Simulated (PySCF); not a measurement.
Isomers of C8H8F2O, from PBE0-D3(BJ)/def2-SVP geometry optimisation, gas phase (PySCF 2.14.0). One conformer each, no zero-point energy, no frequencies.

Question: Which is lowest in electronic energy at this level?
A. `[CH2:1]=[C:2]1[CH:3]=[C:4]([CH2:5][O:6][CH3:7])[C:8]([F:9])=[C:10]1[F:11]` with C3–C4–C5–O6 -1°, C4–C5–O6–C7 179°: A = 2040, B = 652.8, C = 497.7 MHz, dipole 2.00 D
B. `[F:1][CH:2]([F:3])[O:4][C:5]1=[CH:6][CH:7]=[CH:8][C:9]12[CH2:10][CH2:11]2` with F1–C2–O4–C5 74°, C2–O4–C5–C6 -15°: A = 2005, B = 787.6, C = 612.6 MHz, dipole 1.86 D
C. `[CH2:1]=[C:2]([CH3:3])[C@@:4]1([F:5])[CH2:6][C:7](=[O:8])[CH:9]=[C:10]1[F:11]` with C1–C2–C4–F5 -5°: A = 1608, B = 918.5, C = 834.3 MHz, dipole 2.16 D

Answer: C. That is `C=C(C)[C@@]1(F)CC(=O)C=C1F`, 8.2 kcal/mol below the next.

```csv
SMILES,mapped SMILES,E (Eh),relative (kcal/mol),relative (kJ/mol),dipole (D)
C=C(C)[C@@]1(F)CC(=O)C=C1F,[CH2:1]=[C:2]([CH3:3])[C@@:4]1([F:5])[CH2:6][C:7](=[O:8])[CH:9]=[C:10]1[F:11],-583.48539,0.0,0.0,2.16
FC(F)OC1=CC=CC12CC2,[F:1][CH:2]([F:3])[O:4][C:5]1=[CH:6][CH:7]=[CH:8][C:9]12[CH2:10][CH2:11]2,-583.47233,8.2,34.3,1.86
C=C1C=C(COC)C(F)=C1F,[CH2:1]=[C:2]1[CH:3]=[C:4]([CH2:5][O:6][CH3:7])[C:8]([F:9])=[C:10]1[F:11],-583.43618,30.9,129.2,2.00
```

As drawn, the lowest has a C=O bond, which the highest lacks.

Cost: 3 timed runs behind this (PBE0-D3(BJ)/def2-SVP geometry optimisation; inputs of 19 atoms) took 2 to 5 min of wall time each, on one thread of Intel Xeon 6975P-C (where recorded). Some hosts were shared with other jobs.
